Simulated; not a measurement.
```yaml
crystal:
  periodic: [false, false, false]
  atoms:
    - {symbol: W, position_ang: [1.008666, 1.457514, -0.923002]}
    - {symbol: W, position_ang: [-1.114469, -2.005822, -0.283654]}
    - {symbol: W, position_ang: [0.357279, 0.284620, 1.925513]}
    - {symbol: Si, position_ang: [-2.167940, -0.401685, 1.178193]}
    - {symbol: Si, position_ang: [1.051549, -0.871378, -0.259411]}
    - {symbol: Si, position_ang: [-1.090000, 1.680242, 0.431586]}
    - {symbol: Si, position_ang: [-0.813944, 0.004846, -1.699460]}
    - {symbol: Si, position_ang: [2.523995, 0.668585, 0.973379]}
    - {symbol: Si, position_ang: [0.384296, 1.293592, -3.262638]}
    - {symbol: Si, position_ang: [-0.139431, -2.110514, 1.919493]}
basis:
  gaussian: {orbitals: def2-TZVPD, initial_orbitals: start.molden}
total_charge: -1
magnetization: {spin_polarized: true, initial_magnetization: 1}
hamiltonian: {xc: pbe0, dispersion: d4}
scf: {omitted_lower_state_checks: [starts]}
output: {orbitals: {seedname: orbitals}}
```

The file start.molden holds the orbitals of an earlier run on this structure, at another level or in another basis.

```sh
$ dft run in.yaml --threads 4 --pin off --events-out ev --progress --plain --max-ram 6963MiB
```

Question: Does this run fit into the memory that it is given?

Answer: No. It has 430 basis functions, and the program plans for 8 GiB where 7 GiB are given.

Timing: the PBE0-D4/def2-TZVPD single point behind this (10 atoms in its input) lasted 15 s of wall time on 4 threads of Arm Neoverse V2. The host was shared, so the time is rough. The program was a development build.
